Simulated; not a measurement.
Species: the actinium ion Ac37+. Configuration: [Kr] 4d10 4f6.

Method: scalar-relativistic Kohn-Sham, SCAN, spin-polarised, spherical densities, finite nucleus; open shells are filled with parallel spins first (spin-orbit coupling, left out, can overturn this in heavy ions); meta-GGA in the generalised Kohn-Sham scheme; Fermi nuclear charge, rms radius 5.6697 fm; computed with a radial shooting solver on a logarithmic mesh with Libxc functionals.

Energy parts (eV):
| part | energy |
|---|---|
| total | -678526.73 |
| kinetic | 789930.02 |
| electron-nucleus | -1634742.55 |
| Hartree | 176908.75 |
| exchange-correlation | -10622.94 |

Orbitals (lengths in bohr, moments of r in powers of bohr):
orbital  occ.  eigenvalue (eV)      <r^2>
1s up       1        -108513.2  0.0002873
1s down     1        -108513.3  0.0002873
2s up       1        -21207.26   0.004306
2s down     1        -21206.61   0.004306
2p up       3        -18037.43   0.003789
2p down     3        -18036.88   0.003789
3s up       1        -6339.333    0.02740
3s down     1        -6329.602    0.02733
3p up       3        -5445.716    0.02898
3p down     3        -5434.921    0.02889
3d up       5        -4631.616    0.02406
3d down     5        -4622.676    0.02397
4s up       1        -2521.448     0.1190
4s down     1        -2505.548     0.1195
4p up       3        -2211.946     0.1336
4p down     3        -2197.056     0.1343
4d up       5        -1893.792     0.1388
4d down     5        -1878.423     0.1397
4f up       6        -1573.171     0.1236

The highest occupied level is 4f up at -1573.2 eV. Spin moment in Bohr magnetons: 6. For comparison, the ionisation energy in NIST's Atomic Spectra Database is 1610 eV (theoretical). In exact Kohn-Sham theory the highest level is minus the ionisation energy, but local and semilocal functionals leave it too shallow, through self-interaction and a potential that decays too fast; potentials with the right tail come closer. The density falls to 0.001 e/bohr^3 at r = 1.03 bohr.

Empty levels of this run are not shown, since the potential may be unsettled where no density lies.

Time and hardware: the run behind this took 0.18 s (wall time) on one thread (processor not recorded).
